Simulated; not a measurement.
The multiplicity was assumed; other spin states weren't computed. def2 core potentials replace the inner electrons of W.

W2(HCO2)4 (charge 0, multiplicity 1)

Level of theory: PBE0-D3(BJ)/def2-TZVP // r2SCAN-D4/def2-SVP.

```
Quantity                            Result
-------------  ---------------------------
HOMO                              -4.93 eV
dipole moment                       0.00 D
LUMO                              -0.88 eV
HOMO–LUMO gap                      4.05 eV
total energy                  -890.6355 Ha
cost           very roughly 6 core-minutes
```

```xyz
18

W      0.0017    -0.0007     1.0892
W      0.0003     0.0028    -1.0892
O      2.0842    -0.0055     1.1153
O      2.0828    -0.0019    -1.1179
C      2.6978    -0.0065    -0.0017
H      3.8007    -0.0121    -0.0024
O      0.0011     2.0818     1.1199
O     -0.0003     2.0854    -1.1132
C     -0.0014     2.6978     0.0043
H     -0.0048     3.8008     0.0061
O     -2.0808     0.0014     1.1179
O     -2.0822     0.0050    -1.1153
C     -2.6957     0.0040     0.0017
H     -3.7987     0.0051     0.0024
O     -0.0001    -2.0833     1.1132
O     -0.0015    -2.0797    -1.1199
C     -0.0012    -2.6957    -0.0043
H     -0.0019    -3.7986    -0.0061
```
Charge 0, spin multiplicity 1.
